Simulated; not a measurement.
Ligand exchange: Al(CH3)I2 + C2H2FI → AlI3 + C3H5F

Species: Al(CH3)I2, singlet; C2H2FI `F/C=C/I`, singlet; AlI3 (aluminum iodide) `[I][Al]([I])[I]`, singlet; C3H5F `C/C=C/F`, singlet. The partners trade CH3 for I: Al–CH3 and C–I bonds give way to Al–I and C–CH3.

Shapes, held fixed at every level: PBE0-D4/def2-TZVP. Programs: an electronic-structure code. Electronic energies: no zero-point or thermal term.

| level | kind | ΔE (kJ/mol) | less CCSD(T)/def2-TZVPP | core time (sum over the molecules) |
| --- | --- | --- | --- | --- |
| HF/def2-SVP | Hartree–Fock | -189.2 | -33.2 | – |
| B3LYP-D4/def2-TZVPP | global hybrid | -156.6 | -0.6 | 49 s |
| BHLYP-D4/def2-TZVPP | global hybrid | -169.6 | -13.6 | 44 s |
| wB97X-V/def2-TZVPP | range-separated hybrid | -158.1 | -2.1 | 91 s |
| MP2/def2-TZVPP | perturbation theory | -161.1 | -5.1 | – |
| CCSD(T)/def2-SVP | coupled cluster or CI | -176.0 | -20.0 | 52 s |
| CCSD(T)/def2-TZVPP | coupled cluster or CI | -156.0 | 0.0 | 13 min |

The highest level, CCSD(T)/def2-TZVPP, gives ΔE = -156.0 kJ/mol; the levels span -189.2 to -156.0. The column of differences is taken from that level and isn't an error. No measured value is set beside it here. For atoms past krypton def2 sets carry core potentials with scalar relativity. Correlated rows may include outer-core shells of I, which these sets cover unevenly. Core time is wall time times threads, on shared x86 and Arm servers, and rough.

Timing: 23 timed runs behind this (inputs of 4 to 9 atoms) took 3.3 s to 2.3 min of wall time each (median 5.5 s), on 2 to 4 threads of Arm Neoverse V1 (where recorded). Of these: BHLYP-D4/def2-TZVPP single point (4 runs), 3.3 to 4 s each; PBE0-D4/def2-TZVP vibrational analysis (3 runs), 28 s to 2.3 min each. The times give a sense of scale, and aren't a controlled comparison. Some hosts were shared, so the times are rough. The program was a development build.
